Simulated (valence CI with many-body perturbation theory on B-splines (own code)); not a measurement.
Bh⁵⁶⁺: key properties

Computed by configuration interaction combined with many-body perturbation theory (CI+MBPT): five valence electrons over a frozen Dirac-Fock core [Kr] 4d10, radial functions for each j: 7 s, 7 p, 7 d, 7 f, 4 g, 2 h, with the one-electron correlation potential Σ1, the two-electron term Σ2, the three-electron term Σ3, Breit, model QED; selected CI, second order for the rest, scaled by the run's own slope (own B-spline code, finite nucleus).

The last digits are not significant, and no measured levels were compared; by estimate large intervals hold to a few tenths of a per cent, small ones and those within an open d or f shell to about a per cent. Among the levels kept, up to 470 cm⁻¹ of a level comes from second order outside the variational space, and about a tenth of that is noise between levels of different J, which matters for small intervals. Only levels of the ground parity were solved; by the run's estimate the other parity begins above the list, which can be wrong where configurations are misplaced. The start configuration was taken from a lighter ion of the sequence.

Levels are named by their leading jj configuration (3d3/2^4 stands for four electrons in 3d with j = 3/2), which in mixed levels can hold well under half, so a name can repeat and another be missing.

Rates and lifetimes use the calculated energies. Strong lines usually hold to 10 to 20 %, long lifetimes can be off by a factor of two.

Q: What is the ground level?

A: (4f5/2^5) J=5/2, composition 34 % 4f⁵ ⁴G° + 23 % 4f⁵ ²F° + 14 % 4f⁵ ⁶H°, g = 0.773.

Q: Name the longest-lived excited levels whose lifetime is computed, and their main decay.

A: (4f5/2^4 4f7/2) J=11/2 at 300010 cm⁻¹ lives 32.3 ms, mostly by M1 to (4f5/2^4 4f7/2) J=9/2. The lifetime of (4f5/2^4 4f7/2) J=15/2 is too uncertain to give, and may be longer. The lifetime of (4f5/2^3 4f7/2^2) J=21/2 is too uncertain to give, and may be longer.

Q: How well does LS coupling describe the low levels?

A: Among the lowest 20 levels the leading LS term, summed over configurations, holds 29 % on average. For single configurations the figures are 29 % in LS and 95 % in jj coupling. Terms mix most in the J = 9/2 level at 349720 cm⁻¹, where the leading one holds 18 %.

Q: What is the ionisation energy?

A: 3372.2 eV.

Time and hardware: the run behind this took 6.6 min of wall time on one thread of Intel Xeon at 2.3 GHz. The host was shared, so the time is rough.
